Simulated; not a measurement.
Task: Charge is removed step by step from the 2p down level of neutral oxygen, starting from [He] 2s2 2p(up 3, down 1). Code: a radial shooting solver on a logarithmic mesh with Libxc functionals. Model: scalar-relativistic Kohn-Sham, r2SCAN, spin-polarised, spherical densities, finite nucleus; meta-GGA in the generalised Kohn-Sham scheme; Fermi nuclear charge, rms radius 2.6991 fm. At the starting occupation the eigenvalue is -6.785 eV. Estimate the energy to remove one whole electron from this level, the eigenvalue at the end, and how far E(n) bends from a straight line.

Result: Delta-SCF 12.886 eV; final eigenvalue -19.417 eV; the deviation from the straight line is -1.572 eV at 0.5 electron removed, the largest on the grid computed. Slater's transition state (half an electron removed) gives 12.797 eV. Integrating minus the eigenvalue over the occupation (Janak's theorem) gives 12.889 eV. In this scalar-relativistic scheme the density is built from large components alone, so the theorem holds only approximately. The mean slope of the eigenvalue, de/dn, is 12.6 eV per electron. Ionisation energy of O in the NIST Atomic Spectra Database: 13.618 eV (measured).

Time and hardware: 5 timed runs behind this took 0.09 to 0.1 s of wall time each (median 0.09 s), on one thread (processor not recorded).
